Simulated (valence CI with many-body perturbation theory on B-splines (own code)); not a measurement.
## Sg CI in three bases

Computed by configuration interaction combined with many-body perturbation theory (CI+MBPT): four valence electrons over a frozen Dirac-Fock core [He], a basis of 9 s, 9 p, 8 d, 6 f, 3 g, 1 h functions for each j, with the one-electron correlation potential Σ1 (screened to all orders), the two-electron term Σ2, the three-electron term Σ3, Breit, model QED; selected single and double excitations, second order for the rest, scaled by the run's own slope (own B-spline code, finite nucleus).

No measured spectrum was set against this ion. As an estimate, large intervals hold to a few tenths of a per cent, small ones and those within an open d or f shell to about a per cent.

The reference run has the lowest level (2s^2 2p1/2^2) J=0 and an ionisation energy of 44925.9 eV. Its largest variational space holds 20000 state functions.

Levels are named by their leading jj configuration (3d3/2^4 stands for four electrons in 3d with j = 3/2), which in mixed levels can hold well under half, so a name can repeat and another be missing. Letters in brackets count levels of one name in rising energy.

Changed runs:
A. basis 6 s, 6 p, 5 d, 3 f, 1 g
B. basis 5 s, 5 p, 4 d, 2 f

Excitation energies of the reference run in eV, and shifts in cm⁻¹:

| Level | Reference | A | B |
| --- | --- | --- | --- |
| (2s^2 2p1/2 2p3/2) J=1 | 8271 | +1216 | +1129 |
| (2s^2 2p1/2 2p3/2) J=2 | 8282 | +1534 | +1752 |
| (2s 2p1/2^2 2p3/2) J=2 | 8817 | +953 | +156 |
| (2s 2p1/2^2 2p3/2) J=1 | 8967 | +934 | +369 |
| (2s^2 2p3/2^2) J=2 | 16649 | +2000 | +1847 |
| (2s^2 2p3/2^2) J=0 | 16759 | +1756 | +1706 |
| (2s 2p1/2 2p3/2^2) J=2 [a] | 17062 | +1543 | +506 |
| (2s 2p1/2 2p3/2^2) J=3 | 17102 | +2450 | +1895 |
| (2s 2p1/2 2p3/2^2) J=0 | 17241 | +1179 | +359 |
| (2s 2p1/2 2p3/2^2) J=2 [b] | 17275 | +2176 | +1840 |
| (2s 2p1/2 2p3/2^2) J=1 [a] | 17276 | +2063 | +1438 |
| (2s 2p1/2 2p3/2^2) J=1 [b] | 17283 | +1986 | +1347 |
| Ionisation energy (eV) | 44925.9 | +0.2 | +0.13 |

Run times: 3 timed runs behind this needed 5 to 18 s of wall time each, on one thread of Arm Neoverse V1. The hosts were shared, so the times are rough.
